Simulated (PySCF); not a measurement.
Calculation: B3LYP-D3(BJ)/def2-TZVP (PySCF). Isolated molecules, 0 K electronic values unless said otherwise. One relaxed conformer stands for a flexible species; it need not be the lowest. B3LYP has the VWN-RPA correlation part, as in Gaussian. Delta-SCF ions had no search for a lower state. 

Reference species (SMILES): `C#CNC` (neutral, multiplicity 1).

```yaml
HOMO–LUMO gap: 6.52 eV
vertical ionisation energy (Delta-SCF): 8.50 eV
HOMO: -6.01 eV
```

After one change: the HOMO–LUMO gap increases by 0.85 eV; the vertical ionisation energy (Delta-SCF) rises by 1.05 eV; the HOMO falls by 1.00 eV.

Question: What was changed between the two runs? The new species is one of these.
A) `CCC#N`
B) `C#CCN`
C) `CC#CN`
D) `[H]/N=C\C=C` (C–C–C–N torsion 180°)

Answer: B, `C#CCN`
